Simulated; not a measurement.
Total energies of C2H5BBrCl, SMILES `CCB(Cl)Br`.

Cartesian coordinates in Å:
```
C -0.628 -1.046 0.384
C -0.041 0.356 0.439
B 0.737 0.858 -0.812
Cl 0.963 -0.119 -2.239
Br 1.493 2.622 -0.811
H -1.342 -1.146 -0.436
H 0.149 -1.797 0.228
H -1.149 -1.291 1.312
H -0.822 1.101 0.642
H 0.641 0.462 1.294
```

Charge 0, multiplicity 1. Correlated methods include outer-core shells of Br, which these sets cover unevenly. Scalar relativity is left out up to krypton. Geometry: relaxed with PBE0-D4/def2-TZVP. It is one conformer, not always the lowest. Basis def2-TZVPP.

RPA on PBE orbitals: Hartree–Fock energy of these orbitals -3135.33052 Eh, correlation -1.47676 Eh (frozen core).

```
functional  energy without D4 (Eh)  D4 term (kJ/mol)
 CAM-B3LYP             -3138.63963             -20.7
   ωB97X-V             -3138.23698                 –
```

**Question.** Give the same for LDA (SPW92), PBE, revPBE, BLYP, r2SCAN, B97M-V, PBE0, B3LYP, r2SCANh, r2SCAN0, HSE06 (plane-wave form), BHLYP, LC-ωPBE, ωB97M-V, B2PLYP, PBE-QIDH. (An estimate is asked.)

**Answer.** The calculation gave: 
```csv
functional,energy without D4 (Eh),D4 term (kJ/mol)
LDA (SPW92),-3132.48773,–
PBE,-3137.83580,-23.8
revPBE,-3138.22622,-70.7
BLYP,-3138.52276,-52.4
r2SCAN,-3138.45602,-5.8
B97M-V,-3138.00298,–
PBE0,-3137.98502,-20.3
B3LYP,-3138.61640,-38.7
r2SCANh,-3138.45148,-6.2
r2SCAN0,-3138.44582,-6.9
HSE06 (plane-wave form),-3137.97493,-18.9
BHLYP,-3138.49444,-30.1
LC-ωPBE,-3138.01569,–
ωB97M-V,-3138.34397,–
B2PLYP,-3137.95120,–
PBE-QIDH,-3137.58059,–
```

B3LYP takes the VWN-RPA correlation (the form of Gaussian; ORCA's B3LYP/G). HSE06 is the plane-wave form, built on full-range PBE exchange. The double hybrids freeze the cores in their second-order part.

LC-ωPBE has ω = 0.4 bohr⁻¹.

Wall times of runs on this molecule (10 atoms): PBE0-D4/def2-TZVPP single point, 4 s; wB97X-V/def2-TZVPP single point, 9.5 s; B97M-V/def2-TZVPP single point, 11 s; wB97M-V/def2-TZVPP single point, 13 s; PBE0-D4/def2-TZVP relaxation, 33 s; PBE0-D4/def2-TZVP vibrational analysis, 2.9 min. They ran on 4 threads (processor not recorded). The program was a development build.
